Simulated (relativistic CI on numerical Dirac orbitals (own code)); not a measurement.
**Pa LI: computed level list**

These numbers are calculated, not measured: Dirac-Coulomb-Breit CI, orbitals from a KLI potential per configuration, a model potential for QED, unscaled Slater integrals (own radial code, finite nucleus).

CI space (outside the closed core [Ar] 3d10): 4s2.4p6.4d5, 4s2.4p6.4d4.4f, 4s2.4p5.4d6, 4s2.4p5.4d5.4f, 4s.4p6.4d6, 4s.4p6.4d5.4f, 4s2.4p6.4d4.5s, 4s2.4p6.4d3.4f.5s, 4s2.4p6.4d4.5p, 4s2.4p6.4d4.5d, 4s2.4p5.4d5.5s, 4p6.4d6.4f, 4s2.4p6.4d4.5f, 4s.4p6.4d4.4f.5s, 4s2.4p6.4d3.5s.5p, 4s2.4p6.4d4.5g, 4s2.4p6.4d4.6s, 4p6.4d7, 4p5.4d8, 4p5.4d7.4f, 4s2.4p6.4d3.5s2, 4s2.4p6.4d2.4f.5s2, 4s2.4p5.4d3.4f.5s2, 4s.4p6.4d3.4f.5s2. Double excitations out of closed p, d and f shells are left out; levels of such configurations are missing from the list, as are those of other unlisted configurations, and high levels can miss mixing partners. These lack a partner that the ground configuration has and come out too high: 4s2.4p5.4d5.5s.

The lowest level is 4s2.4p6.4d5 2D_5/2, with 26 % of that term; Hund's rules for 4s2.4p6.4d5 give 6S with J = 5/2, of which the calculation keeps J, while another term leads.

```
No.  Configuration  Term     J  E (cm⁻¹)   %   Next component (%)
  1    4s2.4p6.4d5    2D   5/2         0  26                23 4P
  2    4s2.4p6.4d5    6S   5/2    372622  32                22 2F
  3    4s2.4p6.4d5    4G   7/2    423922  31                25 2F
  4    4s2.4p6.4d5    2H  11/2    431218  45                29 4G
  5    4s2.4p6.4d5    4D   3/2    433386  38                26 4P
  6    4s2.4p6.4d5    2G   9/2    455053  35                24 4G
  7    4s2.4p6.4d5    2D   5/2    474249  37                23 4D
  8    4s2.4p6.4d5    2F   7/2    490874  40                36 2G
  9    4s2.4p6.4d5    4P   1/2    493124  36                34 2S
 10    4s2.4p6.4d5    2D   3/2    579050  64                18 4F
 11    4s2.4p6.4d5    6S   5/2    792791  37                26 2D
 12    4s2.4p6.4d5    4D   7/2    832069  52                42 4G
 13    4s2.4p6.4d5    4G  11/2    834866  50                48 2I
 14    4s2.4p6.4d5    4G   9/2    843821  64                34 2G
 15    4s2.4p6.4d5    2I  13/2    859661  99  1 4s2.4p5.4d5.4f 2I
 16    4s2.4p6.4d5    4D   1/2    864848  78                18 2S
 17    4s2.4p6.4d5    2F   5/2    877151  42                32 4D
 18    4s2.4p6.4d5    4P   3/2    877944  53                35 4F
 19    4s2.4p6.4d5    2H   9/2    905667  52                47 4F
 20    4s2.4p6.4d5    2G   7/2    912457  61                35 2F
 21    4s2.4p6.4d5    2D   3/2    921892  82                16 4D
 22    4s2.4p6.4d5    4F   5/2    924236  65                26 2D
 23    4s2.4p6.4d5    4P   1/2    954522  49                42 2P
 24    4s2.4p6.4d5    2G   7/2    956147  48                32 2F
 25    4s2.4p6.4d5    2G   9/2    992040  80                10 2H
 26    4s2.4p6.4d5    2P   3/2   1057222  74                23 2D
 27    4s2.4p6.4d5    2D   5/2   1080469  81                 9 2F
 28    4s2.4p6.4d5    4P   5/2   1265878  33                26 2F
 29    4s2.4p6.4d5    2F   7/2   1307833  28                27 4F
 30    4s2.4p6.4d5    2H  11/2   1315919  54                26 2I
```

Energies count from the lowest computed level.

The mean weight of the leading LS term, summed over parents, in these 30 levels is 52 %, and that of the leading jj configuration (from the same eigenvectors) 98 %, so jj coupling describes them better and the LS labels are nominal.

At this charge energies of transitions that change n are usually good to better than 1 %, and those within a shell (Δn = 0) to a few per cent.

LS names give the leading component of a level, which can be under half, so a name can repeat, a term be missing and a line seem to break the LS rules.

Time and hardware: the calculation behind this took 14 s of wall time on one thread of Intel Xeon Platinum 8488C (Sapphire Rapids). The host was shared, so the time is rough.
